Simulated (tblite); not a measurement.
C3H13NOSi2.
Atom-mapped SMILES: `[CH3:1][O:2][SiH2:3][CH2:4][N:5]([CH3:6])[SiH3:7]` (hydrogens: H8, H9, H10 on C1; H11, H12 on Si3; H13, H14 on C4; H15, H16, H17 on C6; H18, H19, H20 on Si7)

Computed geometry: GFN2-xTB, gas phase.

Problem. List the bond lengths, angles and torsions at this level.

Solution. 
| bond | length (Å) | order |
| --- | --- | --- |
| C1–O2 | 1.396 | single |
| O2–Si3 | 1.624 | single |
| Si3–C4 | 1.907 | single |
| C4–N5 | 1.448 | single |
| N5–C6 | 1.438 | single |
| N5–Si7 | 1.714 | single |
| C1–H8, C1–H9, C1–H10 | 1.092 | single |
| Si3–H11, Si3–H12 | 1.468 | single |
| C4–H13 | 1.089 | single |
| C4–H14 | 1.099 | single |
| C6–H15, C6–H16 | 1.091 | single |
| C6–H17 | 1.098 | single |
| Si7–H18 | 1.476 | single |
| Si7–H19, Si7–H20 | 1.463 | single |

Bonds in one row agree within 0.01 Å and their mean is given. Orders are formal, as drawn. A selection of angles:
| angle | degrees |
| --- | --- |
| O2–C1–H8 | 110.8 |
| O2–C1–H10 | 108.2 |
| H8–C1–H9 | 108.5 |
| H8–C1–H10 | 109.4 |
| C1–O2–Si3 | 127.7 |
| O2–Si3–C4 | 103.3 |
| O2–Si3–H11 | 110.4 |
| O2–Si3–H12 | 111.8 |
| C4–Si3–H11 | 111.1 |
| C4–Si3–H12 | 113.0 |
| H11–Si3–H12 | 107.3 |
| Si3–C4–N5 | 113.5 |
| Si3–C4–H13 | 108.1 |
| Si3–C4–H14 | 110.5 |
| N5–C4–H13 | 107.8 |
| N5–C4–H14 | 109.8 |
| H13–C4–H14 | 106.8 |
| C4–N5–C6 | 112.6 |
| C4–N5–Si7 | 121.9 |
| C6–N5–Si7 | 121.9 |
| N5–C6–H15 | 110.0 |
| N5–C6–H17 | 111.6 |
| H15–C6–H16 | 109.0 |
| H15–C6–H17 | 107.8 |
| N5–Si7–H18 | 116.2 |
| N5–Si7–H19 | 105.8 |
| H18–Si7–H19 | 108.3 |
| H19–Si7–H20 | 113.0 |

Torsions: C1–O2–Si3–C4 -175° (antiperiplanar); O2–Si3–C4–N5 -111° (anticlinal); Si3–C4–N5–C6 71° (synclinal). The mirror-image conformer, all signs reversed, is as good.

Si3 (oxygen-bound silicon) is distorted tetrahedral (angles from 103.3° to 113.0°). Of the pairs four or more bonds apart, Si3···H15 is among the closest relative to their van der Waals radii: 2.82 Å, 86 % of the sum of Bondi's values. N5 (silicon-bound nitrogen) is almost planar (angles 121.9°, 121.9° and 112.6°, sum 356.4°, 0.17 Å off the plane of its three neighbours). Si7 (SiH3 silicon) is distorted tetrahedral (angles from 105.3° to 116.2°).

Point group: C1 (no symmetry element, even within 0.4 Å). Its lowest GFN2-xTB frequency is 11 cm⁻¹, too small to tell a flat minimum from a shallow saddle. The numbers are those of one conformer.

Time: 6.0 s wall, 5.2 s CPU. Hardware: Intel Xeon at 2.50 GHz, one thread, shared host with 64 logical CPUs at a one-minute load of 64. These figures are those of the optimisation.
